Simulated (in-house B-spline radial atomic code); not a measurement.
Radial electron density of the ytterbium ion Yb⁸⁺, [Kr] 4d10 4f12 5s2 5p2. Computed with a B-spline radial code for spherical atoms: Dirac-Hartree-Fock, average of configuration, Fermi nucleus of rms radius 5.3108 fm.

Columns: r (bohr), 4πr²n(r) (electrons per bohr), bar.

```
 0.00065    3.055 #
0.000798    4.265 #
 0.00098    5.926 ##
  0.0012    8.146 ###
 0.00148    11.24 ####
 0.00181    15.18 #####
 0.00223    20.49 #######
 0.00274    27.19 #########
 0.00336     35.4 ############
 0.00412     45.2 ################
 0.00507    56.56 ####################
 0.00622    68.51 ########################
 0.00764    80.19 ############################
 0.00938    89.98 ###############################
  0.0115    96.18 ##################################
  0.0141    97.69 ##################################
  0.0174    94.49 #################################
  0.0213    89.21 ###############################
  0.0262    86.15 ##############################
  0.0322    90.22 ###############################
  0.0395    102.6 ####################################
  0.0485      118 #########################################
  0.0595    126.2 ############################################
  0.0731    119.9 ##########################################
  0.0898    104.5 ####################################
    0.11    96.42 ##################################
   0.135    104.2 ####################################
   0.166    114.1 ########################################
   0.204    102.8 ####################################
   0.251    73.29 ##########################
   0.308    54.86 ###################
   0.378    59.13 #####################
   0.464    65.36 #######################
    0.57    55.15 ###################
     0.7    35.55 ############
    0.86    20.12 #######
    1.06    11.44 ####
     1.3    6.217 ##
    1.59    2.648 #
    1.95   0.7376 
     2.4   0.1159 
    2.95 0.009383 
    3.62 0.0003453 
    4.44 4.786e-06
```

On this grid the curve has 4 maxima, near 0.0141, 0.0595, 0.166, 0.464 bohr.

The 5p1/2 radial function P(r) = rR(r), positive near the nucleus, with its small component Q(r) (sign convention: Q ≈ (P' + κP/r)/2c):

```csv
r (bohr),P,Q
0.000286,0.001329,0.00464
0.000431,0.002033,0.00657
0.00065,0.003109,0.009263
0.00098,0.004817,0.01298
0.00148,0.007642,0.01804
0.00223,0.01242,0.02472
0.00336,0.02071,0.0332
0.00507,0.0353,0.04331
0.00764,0.06039,0.05385
0.0115,0.1014,0.0621
0.0174,0.1624,0.06315
0.0262,0.2317,0.05062
0.0395,0.2658,0.02132
0.0595,0.1767,-0.01588
0.0898,-0.09402,-0.03615
0.135,-0.3653,-0.01825
0.204,-0.1997,0.01712
0.308,0.4057,0.02013
0.464,0.4678,-0.005966
0.7,-0.4199,-0.01518
1.06,-1.077,-0.004709
1.59,-0.7268,0.001988
2.4,-0.1655,0.001043
3.62,-0.008874,7.477e-05
```

Timing: the run behind this took 1.2 s (wall time) on one thread (processor not recorded).
